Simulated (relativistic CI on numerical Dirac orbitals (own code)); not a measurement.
# Cm3+ (5f7) in a crystal field

Calculated by Dirac-Coulomb-Breit CI, separate exchange-only KLI orbitals for each configuration, QED by a radiative potential, valence Slater integrals scaled by 0.7, one configuration in a parametric crystal field (own radial code).

Field parameters in Wybourne normalisation; cubic f-shell fields have B⁴₄ = √(5/14) B⁴₀ and B⁶₄ = −√(7/2) B⁶₀. The field is a parameter set, without covalency.

S is read from ⟨S²⟩ = S(S + 1).

Powder χT (cm³ K mol⁻¹) by Van Vleck's formula, with temperature-independent terms:

```csv
Field,2 K,5 K,10 K,20 K,50 K,100 K,200 K,300 K
"D4h, B20 = -3240, B40 = 5590, B44 = -1230, B60 = 40, B64 = 970 cm⁻¹",5.96,6.18,6.49,6.79,7.01,7.11,7.16,7.17
"Oh, B40 = 2310, B60 = 1010 cm⁻¹",4.43,5.82,6.61,7,7.15,7.18,7.19,7.19
```

**Question.** For D4h, B20 = -3240, B40 = 5590, B44 = -1230, B60 = 40, B64 = 970 cm⁻¹: what effective moment follows at 300 K?

**Answer.** μ_eff = √(8χT) = 7.57 μB. The LS value g√(J(J + 1)) of the free ion's 8S°_7/2 level is 7.94 μB. The level holds only 74 % of that term, so intermediate coupling accounts for much of any difference.
